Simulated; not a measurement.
`F[SiH]1[SiH2]S1` + `C#C[Si](C)(Cl)Cl` → `C[Si]1(F)[SiH2]S1` + `C#C[SiH](Cl)Cl`  (redistribution)

Calculated with an electronic-structure code (gas phase, PBE0-D4/def2-TZVP geometries, no zero-point term in ΔE). CCSD(T)/CBS adds triple-zeta CCSD(T) − MP2 to the extrapolated MP2 energy (def2 sets, frozen cores).

`F[SiH]1[SiH2]S1`:

Z-matrix (Å, degrees):
```
Si
Si 1 2.236
S 1 2.119 2 59.8
F 1 1.595 2 121.7 3 104.2
H 1 1.476 2 127.5 3 -101.8
H 2 1.482 1 124.1 3 99.5
H 2 1.481 1 121.7 3 -100.3
```

`C#C[Si](C)(Cl)Cl`:

Cartesian coordinates in Å:
```
C 0.231 2.599 0.347
C -0.120 1.446 0.347
Si -0.601 -0.302 0.315
C 0.601 -1.336 -0.624
Cl -2.456 -0.434 -0.536
Cl -0.732 -0.959 2.248
H 0.536 3.621 0.350
H 1.590 -1.268 -0.165
H 0.284 -2.380 -0.624
H 0.667 -0.986 -1.657
```

`C[Si]1(F)[SiH2]S1`:

Cartesian coordinates in Å:
```
C -0.162 -1.537 -0.836
Si -0.581 -0.052 0.183
F -1.919 -0.380 0.994
Si 0.782 1.568 0.914
S -0.562 1.844 -0.776
H 0.765 -1.366 -1.386
H -0.963 -1.734 -1.552
H -0.042 -2.417 -0.200
H 2.221 1.662 0.568
H 0.461 2.412 2.090
```

`C#C[SiH](Cl)Cl`:

```xyz
7

C     0.144   -1.270   -1.553
C     0.022   -0.509   -0.626
Si   -0.189    0.632    0.760
Cl    0.572   -0.217    2.448
Cl    0.806    2.364    0.358
H     0.255   -1.943   -2.373
H    -1.609    0.944    0.987
```

```csv
species,CCSD(T)/CBS(def2) energy (Eh)
`F[SiH]1[SiH2]S1`,-1077.61450
`C#C[Si](C)(Cl)Cl`,-1325.27391
`C[Si]1(F)[SiH2]S1`,-1116.89594
`C#C[SiH](Cl)Cl`,-1285.99086
```

**Question.** Work out ΔE.

**Answer.** ΔE = (-1116.89594) + (-1285.99086) − (-1077.61450) − (-1325.27391) = 0.00161 Eh = +1.0 kcal/mol.

Largest T1 diagnostic among the species: 0.014.

Wall times of runs on species here (7 to 10 atoms): PBE0-D4/def2-TZVP relaxation (4 runs), 20 to 54 s each; PBE0-D4/def2-TZVP vibrational analysis (3 runs), 83 s to 4.8 min each. They ran on 2 to 4 threads of Arm Neoverse V2 or Intel Xeon Platinum 8488C (where recorded). Some hosts were shared, so the times are rough. The program was a development build.
